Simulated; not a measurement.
The numbers below are computed, except where a source is named.
Removal energies from the thorium ion Th12+, [Xe] 4f14 5d10, by Delta-SCF beside the eigenvalue of the level emptied. Code: a radial shooting solver on a logarithmic mesh with Libxc functionals. Model: non-relativistic Kohn-Sham, PBE, spin-polarised, spherical densities, point nucleus. Open shells are filled with parallel spins first.

| removed from | final configuration | Delta-SCF (eV) | -eigenvalue (eV) |
|---|---|---|---|
| 5d | [Xe] 4f14 5d9 | 268.00 | 256.08 |
| 5p | [Kr] 4d10 4f14 5s2 5p5 5d10 | 351.14 | 338.30 |
| 5s | [Kr] 4d10 4f14 5s1 5p6 5d10 | 398.54 | 385.30 |
| 4f | [Xe] 4f13 5d10 | 551.49 | 528.12 |

Run times: 5 timed runs behind this took 0.16 s of wall time each, on one thread (processor not recorded).
